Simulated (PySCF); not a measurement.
PySCF input file for C₄H₄Cl₂, SMILES C=C(Cl)/C=C\Cl, M06-2X/def2-TZVP. Geometry optimised at ωB97X-D3(BJ)/def2-SVP. The structure was generated by enumeration; whether it is a known compound was not checked. Other conformers were not sampled.

```python
import numpy as np
from pyscf import gto, scf, dft, lo
from pyscf.data import radii
from pyscf.prop.polarizability import rks as pol

mol = gto.M(
    atom='''
    C    -2.44728027   -0.84810423   -0.44669573
    C    -1.20740703   -0.40145684   -0.20793936
    Cl   -1.00332200    1.11554785    0.61200407
    C    -0.01980563   -1.16402936   -0.62160654
    C     1.29472541   -0.93775102   -0.50992619
    Cl    2.08997217    0.41166737    0.20220312
    H    -3.32403943   -0.27653146   -0.13633450
    H    -2.59706345   -1.80081604   -0.96106240
    H    -0.27354570   -2.10475400   -1.12133698
    H     2.00020105   -1.67250830   -0.90578156
    ''',
    basis='def2-TZVP',
    charge=0,
    spin=0,
    max_memory=1600,
    verbose=4,
)
mf = dft.RKS(mol, xc='m06-2x').density_fit(auxbasis='def2-universal-jkfit')
mf.grids.level = 4
mf.conv_tol = 1e-10
mf.max_cycle = 100
mf.kernel()
mf.analyze()

# [left out here: the lines that compute and print the populations, bond orders and multipoles]
```

It prints:

```
[...]
MO #175 energy= 3.19042388059037   occ= 0
MO #176 energy= 3.23640388197856   occ= 0
MO #177 energy= 3.24291606640518   occ= 0
MO #178 energy= 3.2777246751689    occ= 0
MO #179 energy= 3.2870549498952    occ= 0
MO #180 energy= 3.28757003130881   occ= 0
MO #181 energy= 3.30829995436872   occ= 0
MO #182 energy= 3.36415210269859   occ= 0
MO #183 energy= 3.36568897351402   occ= 0
MO #184 energy= 3.44546290144799   occ= 0
MO #185 energy= 3.46851106053044   occ= 0
MO #186 energy= 3.49578299865166   occ= 0
MO #187 energy= 3.51086463379272   occ= 0
MO #188 energy= 3.60417538244505   occ= 0
MO #189 energy= 3.62109937061156   occ= 0
MO #190 energy= 3.64634075388288   occ= 0
MO #191 energy= 3.68877524224367   occ= 0
MO #192 energy= 3.73160354607064   occ= 0
MO #193 energy= 3.82357307013093   occ= 0
MO #194 energy= 3.83785411456735   occ= 0
MO #195 energy= 3.93988206242195   occ= 0
MO #196 energy= 4.03013385505631   occ= 0
MO #197 energy= 4.10270197522791   occ= 0
MO #198 energy= 4.1169199696012    occ= 0
MO #199 energy= 4.21578097105749   occ= 0
MO #200 energy= 4.26576846866684   occ= 0
MO #201 energy= 4.30689593683673   occ= 0
MO #202 energy= 4.41761174839702   occ= 0
MO #203 energy= 4.41988291160894   occ= 0
MO #204 energy= 4.43670344255836   occ= 0
MO #205 energy= 4.59340841720246   occ= 0
MO #206 energy= 4.65128714479535   occ= 0
MO #207 energy= 4.73981001507473   occ= 0
MO #208 energy= 4.78557879980088   occ= 0
MO #209 energy= 5.0253493220867    occ= 0
MO #210 energy= 5.14820026311573   occ= 0
MO #211 energy= 10.8032602579482   occ= 0
MO #212 energy= 10.8206692048888   occ= 0
MO #213 energy= 10.8706338534046   occ= 0
MO #214 energy= 10.9036971707074   occ= 0
MO #215 energy= 11.3517747449235   occ= 0
MO #216 energy= 11.3974989262536   occ= 0
MO #217 energy= 22.1164356583157   occ= 0
MO #218 energy= 22.3231184954463   occ= 0
MO #219 energy= 22.6933381674876   occ= 0
MO #220 energy= 22.8235243956621   occ= 0
MO #221 energy= 25.6643713792727   occ= 0
MO #222 energy= 25.901732654644    occ= 0
 ** Mulliken pop on meta-lowdin orthogonal AOs  **
 ** Mulliken pop  **
pop of  0 C 1s            1.99995
pop of  0 C 2s            1.02750
pop of  0 C 3s            0.00369
pop of  0 C 4s            0.00073
pop of  0 C 5s            0.00008
pop of  0 C 2px           1.07034
pop of  0 C 2py           1.09120
pop of  0 C 2pz           1.03628
pop of  0 C 3px           0.00547
pop of  0 C 3py           0.00462
pop of  0 C 3pz           0.00509
pop of  0 C 4px           0.00093
pop of  0 C 4py           0.00040
pop of  0 C 4pz           0.00029
pop of  0 C 3dxy          0.00136
pop of  0 C 3dyz          0.00138
pop of  0 C 3dz^2         0.00116
pop of  0 C 3dxz          0.00100
pop of  0 C 3dx2-y2       0.00155
pop of  0 C 4dxy          0.00030
pop of  0 C 4dyz          0.00010
pop of  0 C 4dz^2         0.00007
pop of  0 C 4dxz          0.00013
pop of  0 C 4dx2-y2       0.00028
pop of  0 C 4f-3          0.00067
pop of  0 C 4f-2          0.00020
pop of  0 C 4f-1          0.00015
pop of  0 C 4f+0          0.00040
pop of  0 C 4f+1          0.00030
pop of  0 C 4f+2          0.00035
pop of  0 C 4f+3          0.00023
pop of  1 C 1s            1.99995
pop of  1 C 2s            0.97942
pop of  1 C 3s            0.00447
pop of  1 C 4s            0.00072
pop of  1 C 5s            0.00010
pop of  1 C 2px           1.06072
pop of  1 C 2py           0.90940
pop of  1 C 2pz           0.99345
pop of  1 C 3px           0.00445
pop of  1 C 3py           0.00396
pop of  1 C 3pz           0.00181
pop of  1 C 4px           0.00079
pop of  1 C 4py           0.00094
pop of  1 C 4pz           0.00041
pop of  1 C 3dxy          0.00181
pop of  1 C 3dyz          0.00260
pop of  1 C 3dz^2         0.00220
pop of  1 C 3dxz          0.00168
pop of  1 C 3dx2-y2       0.00169
pop of  1 C 4dxy          0.00026
pop of  1 C 4dyz          0.00014
pop of  1 C 4dz^2         0.00010
pop of  1 C 4dxz          0.00008
pop of  1 C 4dx2-y2       0.00044
pop of  1 C 4f-3          0.00068
pop of  1 C 4f-2          0.00043
pop of  1 C 4f-1          0.00059
pop of  1 C 4f+0          0.00054
pop of  1 C 4f+1          0.00042
pop of  1 C 4f+2          0.00057
pop of  1 C 4f+3          0.00029
pop of  2 Cl 1s           1.99999
pop of  2 Cl 2s           1.99974
pop of  2 Cl 3s           1.86015
pop of  2 Cl 4s           0.00293
pop of  2 Cl 5s           0.00022
pop of  2 Cl 2px          1.99998
pop of  2 Cl 2py          1.99997
pop of  2 Cl 2pz          1.99998
pop of  2 Cl 3px          1.96582
pop of  2 Cl 3py          1.40839
pop of  2 Cl 3pz          1.78076
pop of  2 Cl 4px          0.00271
pop of  2 Cl 4py          0.00375
pop of  2 Cl 4pz          0.00211
pop of  2 Cl 5px          0.00009
pop of  2 Cl 5py          0.00027
pop of  2 Cl 5pz          0.00014
pop of  2 Cl 6px          0.00014
pop of  2 Cl 6py          0.00007
pop of  2 Cl 6pz          0.00005
pop of  2 Cl 3dxy         0.00157
pop of  2 Cl 3dyz         0.00653
pop of  2 Cl 3dz^2        0.00245
pop of  2 Cl 3dxz         0.00070
pop of  2 Cl 3dx2-y2      0.00524
pop of  2 Cl 4dxy         0.00032
pop of  2 Cl 4dyz         0.00006
pop of  2 Cl 4dz^2        0.00005
pop of  2 Cl 4dxz         0.00011
pop of  2 Cl 4dx2-y2      0.00013
pop of  2 Cl 4f-3         0.00020
pop of  2 Cl 4f-2         0.00014
pop of  2 Cl 4f-1         0.00026
pop of  2 Cl 4f+0         0.00014
pop of  2 Cl 4f+1         0.00002
pop of  2 Cl 4f+2         0.00032
pop of  2 Cl 4f+3         0.00017
pop of  3 C 1s            1.99995
pop of  3 C 2s            0.97835
pop of  3 C 3s            0.00409
pop of  3 C 4s            0.00051
pop of  3 C 5s            0.00011
pop of  3 C 2px           1.02425
pop of  3 C 2py           1.06529
pop of  3 C 2pz           1.03892
pop of  3 C 3px           0.00498
pop of  3 C 3py           0.00374
pop of  3 C 3pz           0.00284
pop of  3 C 4px           0.00099
pop of  3 C 4py           0.00046
pop of  3 C 4pz           0.00014
pop of  3 C 3dxy          0.00132
pop of  3 C 3dyz          0.00122
pop of  3 C 3dz^2         0.00110
pop of  3 C 3dxz          0.00149
pop of  3 C 3dx2-y2       0.00111
pop of  3 C 4dxy          0.00032
pop of  3 C 4dyz          0.00019
pop of  3 C 4dz^2         0.00010
pop of  3 C 4dxz          0.00015
pop of  3 C 4dx2-y2       0.00054
pop of  3 C 4f-3          0.00050
pop of  3 C 4f-2          0.00021
pop of  3 C 4f-1          0.00018
pop of  3 C 4f+0          0.00041
pop of  3 C 4f+1          0.00050
pop of  3 C 4f+2          0.00034
pop of  3 C 4f+3          0.00058
pop of  4 C 1s            1.99995
pop of  4 C 2s            1.01752
pop of  4 C 3s            0.00469
pop of  4 C 4s            0.00104
pop of  4 C 5s            0.00009
pop of  4 C 2px           1.07298
pop of  4 C 2py           0.96527
pop of  4 C 2pz           1.02057
pop of  4 C 3px           0.00554
pop of  4 C 3py           0.00457
pop of  4 C 3pz           0.00317
pop of  4 C 4px           0.00124
pop of  4 C 4py           0.00078
pop of  4 C 4pz           0.00037
pop of  4 C 3dxy          0.00160
pop of  4 C 3dyz          0.00257
pop of  4 C 3dz^2         0.00213
pop of  4 C 3dxz          0.00139
pop of  4 C 3dx2-y2       0.00276
pop of  4 C 4dxy          0.00045
pop of  4 C 4dyz          0.00007
pop of  4 C 4dz^2         0.00005
pop of  4 C 4dxz          0.00017
pop of  4 C 4dx2-y2       0.00006
pop of  4 C 4f-3          0.00033
pop of  4 C 4f-2          0.00077
pop of  4 C 4f-1          0.00041
pop of  4 C 4f+0          0.00054
pop of  4 C 4f+1          0.00048
pop of  4 C 4f+2          0.00024
pop of  4 C 4f+3          0.00085
pop of  5 Cl 1s           1.99999
pop of  5 Cl 2s           1.99975
pop of  5 Cl 3s           1.85281
pop of  5 Cl 4s           0.00309
pop of  5 Cl 5s           0.00022
pop of  5 Cl 2px          1.99998
pop of  5 Cl 2py          1.99997
pop of  5 Cl 2pz          1.99998
pop of  5 Cl 3px          1.80776
pop of  5 Cl 3py          1.52182
pop of  5 Cl 3pz          1.80648
pop of  5 Cl 4px          0.00270
pop of  5 Cl 4py          0.00408
pop of  5 Cl 4pz          0.00218
pop of  5 Cl 5px          0.00014
pop of  5 Cl 5py          0.00024
pop of  5 Cl 5pz          0.00015
pop of  5 Cl 6px          0.00012
pop of  5 Cl 6py          0.00008
pop of  5 Cl 6pz          0.00004
pop of  5 Cl 3dxy         0.00534
pop of  5 Cl 3dyz         0.00451
pop of  5 Cl 3dz^2        0.00263
pop of  5 Cl 3dxz         0.00242
pop of  5 Cl 3dx2-y2      0.00259
pop of  5 Cl 4dxy         0.00015
pop of  5 Cl 4dyz         0.00010
pop of  5 Cl 4dz^2        0.00004
pop of  5 Cl 4dxz         0.00004
pop of  5 Cl 4dx2-y2      0.00025
pop of  5 Cl 4f-3         0.00018
pop of  5 Cl 4f-2         0.00029
pop of  5 Cl 4f-1         0.00019
pop of  5 Cl 4f+0         0.00013
pop of  5 Cl 4f+1         0.00007
pop of  5 Cl 4f+2         0.00014
pop of  5 Cl 4f+3         0.00027
pop of  6 H 1s            0.85221
pop of  6 H 2s            0.00564
pop of  6 H 3s            0.00284
pop of  6 H 2px           0.00054
pop of  6 H 2py           0.00029
pop of  6 H 2pz           0.00019
pop of  7 H 1s            0.86230
pop of  7 H 2s            0.00492
pop of  7 H 3s            0.00258
pop of  7 H 2px           0.00009
pop of  7 H 2py           0.00065
pop of  7 H 2pz           0.00033
pop of  8 H 1s            0.85556
pop of  8 H 2s            0.00506
pop of  8 H 3s            0.00262
pop of  8 H 2px           0.00015
pop of  8 H 2py           0.00064
pop of  8 H 2pz           0.00030
pop of  9 H 1s            0.84718
pop of  9 H 2s            0.00616
pop of  9 H 3s            0.00313
pop of  9 H 2px           0.00052
pop of  9 H 2py           0.00045
pop of  9 H 2pz           0.00022
 [note: PySCF takes these on meta-Lowdin orbitals]
 ** Mulliken atomic charges  **
charge of    0C =     -0.25621
charge of    1C =      0.02489
charge of    2Cl =     -0.04568
charge of    3C =     -0.13490
charge of    4C =     -0.11264
charge of    5Cl =     -0.02091
charge of    6H =      0.13829
charge of    7H =      0.12913
charge of    8H =      0.13568
charge of    9H =      0.14235
Dipole moment(X, Y, Z, Debye): -0.72115, -2.06870, -1.10706
Mulliken charges [-0.3326  0.1479 -0.0677 -0.1893 -0.1133 -0.0489  0.1543  0.1427  0.1462
  0.1607] spin [0. 0. 0. 0. 0. 0. 0. 0. 0. 0.]
lowdin charges [-0.1929 -0.4842  0.4024 -0.2081 -0.4676  0.381   0.1312  0.1335  0.168
  0.1367] spin [0. 0. 0. 0. 0. 0. 0. 0. 0. 0.]
meta_lowdin charges [-0.2562  0.0249 -0.0457 -0.1349 -0.1126 -0.0209  0.1383  0.1291  0.1357
  0.1423] spin [0. 0. 0. 0. 0. 0. 0. 0. 0. 0.]
IAO charges [-3.106e-01 -8.000e-04 -2.520e-02 -1.673e-01 -1.614e-01  2.000e-04
  1.685e-01  1.572e-01  1.657e-01  1.736e-01] spin [0. 0. 0. 0. 0. 0. 0. 0. 0. 0.]
bond order C1-C2: Mayer 1.758, Wiberg (Lowdin) 2.053
bond order C1-Cl3: Mayer 0.046, Wiberg (Lowdin) 0.227
bond order C2-Cl3: Mayer 1.148, Wiberg (Lowdin) 1.646
bond order C1-C4: Mayer 0.017, Wiberg (Lowdin) 0.251
bond order C2-C4: Mayer 1.018, Wiberg (Lowdin) 1.265
bond order Cl3-C4: Mayer -0.024, Wiberg (Lowdin) 0.123
bond order C2-C5: Mayer -0.017, Wiberg (Lowdin) 0.214
bond order C4-C5: Mayer 1.838, Wiberg (Lowdin) 2.060
bond order C4-Cl6: Mayer 0.044, Wiberg (Lowdin) 0.202
bond order C5-Cl6: Mayer 1.167, Wiberg (Lowdin) 1.759
bond order C1-H7: Mayer 0.966, Wiberg (Lowdin) 0.886
bond order C2-H7: Mayer -0.008, Wiberg (Lowdin) 0.117
bond order C1-H8: Mayer 0.963, Wiberg (Lowdin) 0.876
bond order C2-H8: Mayer -0.020, Wiberg (Lowdin) 0.117
bond order C4-H9: Mayer 0.927, Wiberg (Lowdin) 0.788
bond order C5-H9: Mayer 0.015, Wiberg (Lowdin) 0.125
bond order C4-H10: Mayer -0.015, Wiberg (Lowdin) 0.122
bond order C5-H10: Mayer 0.954, Wiberg (Lowdin) 0.863
dipole / D [-0.7212 -2.0687 -1.1071] traceless quadrupole (Buckingham) / D A [[ 1.9244  0.5667  0.2929]
 [ 0.5667  2.384   5.0208]
 [ 0.2929  5.0208 -4.3084]]
ESP charges [-0.5424  0.154  -0.0631 -0.0241 -0.2948 -0.0131  0.2244  0.2271  0.1204
  0.2115]
Isotropic polarizability 75.3113574561
Polarizability anisotropy 49.9466523396
 [note: PySCF takes this from the diagonal elements alone; in this frame the tensor also has xy = 11.44, xz = 5.80 and yz = 13.71 bohr^3, so the true, rotation-invariant anisotropy is larger]
```

The run converged.
